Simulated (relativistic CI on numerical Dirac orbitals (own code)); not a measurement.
# What each ingredient does to the levels of Lr XXVII

Base calculation: Dirac-Coulomb-Breit CI, KLI orbitals optimised for each configuration, model QED (radiative potential, 1s self-energy scaled to tabulated hydrogen-like ionisation energies), unscaled Slater integrals.

Configurations in the expansion (outside the closed core [Kr] 4d10 4f14): 5s²5p⁶5d⁹, 5s²5p⁶5d⁸5f, 5s²5p⁵5d¹⁰, 5s²5p⁶5d⁸6s, 5s²5p⁶5d⁸5g, 5s²5p⁵5d⁹5f, 5s5p⁶5d¹⁰, 5s²5p⁶5d⁸6p, 5s²5p⁶5d⁷5f6s, 5s²5p⁶5d⁷6s6p, 5s²5p⁵5d⁹5g, 5s5p⁶5d⁹5f, 5s²5p⁶5d⁸6d, 5s²5p⁵5d⁹6s, 5s²5p⁶5d⁷6s², 5s²5p⁶5d⁶5f6s², 5s²5p⁶5d⁶5g6s², 5s²5p⁵5d⁷5f6s². Double excitations out of closed p, d and f shells are left out; levels of such configurations are missing from the list, as are those of other unlisted configurations, and high levels can miss mixing partners.

Variants: (1) P86 correlation estimate; (2) QED terms removed; (3) non-relativistic limit. Shifts of the energy above 5s²5p⁶5d⁹ ²D5/2, in cm⁻¹, for the lowest level and the first level of each name with at least 55 % of one term (blank where a level changes its place among those of its configuration and J or its character, or is not in the variant):

```csv
Level,Base,Δ(1),Δ(2),Δ(3)
5s²5p⁶5d⁹ ²D5/2,0,0,0,0
5s²5p⁶5d⁹ ²D3/2,171772,-2,-342,-171772
5s²5p⁵5d¹⁰ ²P°3/2,1247115,+1148,+1234,-207366
5s²5p⁶5d⁸5f ⁴I°15/2,1323134,+1757,+136,-40308
5s²5p⁶5d⁸5f ⁴H°13/2,1334798,+1756,+134,-46199
5s²5p⁶5d⁸6s ⁴F9/2,1349597,+9070,-4337,+617802
5s²5p⁶5d⁸6s ²F7/2,1365298,+9069,-4335,
5s²5p⁶5d⁸5f ⁴F°3/2,1435372,+1754,-65,
5s²5p⁶5d⁸5f ⁴I°11/2,1463107,+1756,-65,
5s²5p⁶5d⁸5f ²K°13/2,1477773,+1756,-70,
5s²5p⁶5d⁸5f ²K°15/2,1513609,+1757,-201,-200568
5s²5p⁶5d⁸6s ⁴F7/2,1519532,+9070,-4674,
5s²5p⁶5d⁸6s ⁴F5/2,1521796,+9070,-4676,
```

At this charge energies of transitions that change n are usually good to better than 1 %, and those within a shell (Δn = 0) to a few per cent.

Ionisation energy from the two ground configurations alone: base 778.579 eV; P86 correlation estimate 780.634 eV. The NIST ASD value (theoretical) is 779 eV.

LS names give the leading component of a level, which can be under half, so a name can repeat, a term be missing and a line seem to break the LS rules.

Time and hardware: 4 timed runs behind this took 1.6 to 2.1 s of wall time each, on one thread of Intel Xeon 6975P-C (Granite Rapids). The hosts were shared with other jobs, which can slow a run.
